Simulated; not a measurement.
Method: frozen-core SC-NEVPT2@CASSCF(6e,6o)/cc-pVTZ // B3LYP-D3(BJ)/def2-TZVP run with an electronic-structure code.

Input:
```yaml
crystal:
  periodic: [false, false, false]
  atoms:
    - { symbol: C, position_ang: [0.996362, 1.096307, 0.007882] }
    - { symbol: C, position_ang: [1.656858, -0.111702, -0.01601] }
    - { symbol: C, position_ang: [0.839867, -1.2201, -0.025584] }
    - { symbol: C, position_ang: [-0.533051, -1.187341, -0.013218] }
    - { symbol: C, position_ang: [-1.133734, 0.076436, 0.010952] }
    - { symbol: C, position_ang: [-0.368517, 1.248123, 0.02196] }
    - { symbol: H, position_ang: [2.738673, -0.184646, -0.026451] }
    - { symbol: H, position_ang: [-1.136119, -2.085402, -0.02155] }
    - { symbol: H, position_ang: [-2.215009, 0.14934, 0.021376] }
    - { symbol: H, position_ang: [-0.845329, 2.218985, 0.040642] }
basis:
  gaussian: { orbitals: cc-pVTZ }
correlation:
  method: sc_nevpt2
  active_space: { window: { electrons: 6, orbitals: 6 } }
magnetization:
  spin_polarized: false
  initial_magnetization: 2
```

Output:

```
WARN dft: RAYON_NUM_THREADS=2 ignored (pool sized by the plan → 2); use --threads N
Functional definition: HF
1369 factors; integrals over basis functions are off by at most 1.1e-3 eV
mean field evaluation 1: about -6239.7870 eV, gradient 3.1e1 eV
mean field evaluation 2: about -6239.7939 eV, gradient 3.1e1 eV
mean field evaluation 4: about -6244.0450 eV, gradient 5.0e0 eV
mean field evaluation 8: about -6244.1416 eV, gradient 2.4e-1 eV
mean field -6244.14209120 eV, -229.4679894202 hartree, gradient 9.9e-6 eV, S^2 2.000000; 0 other end points of the search recorded, 0 dependent functions left out
reference -6244.14209120 eV, -229.4679894202 hartree; 21, 19 occupied and 215, 217 virtual orbitals, 1369 factors
state -6245.35358058 eV, -229.5125108336 hartree
state -6245.35358058 eV, -229.5125108336 hartree; corrected -6268.06544881 eV, -230.3471565964 hartree
Total energy: -6268.06544881 eV, -230.3471565964 hartree
```
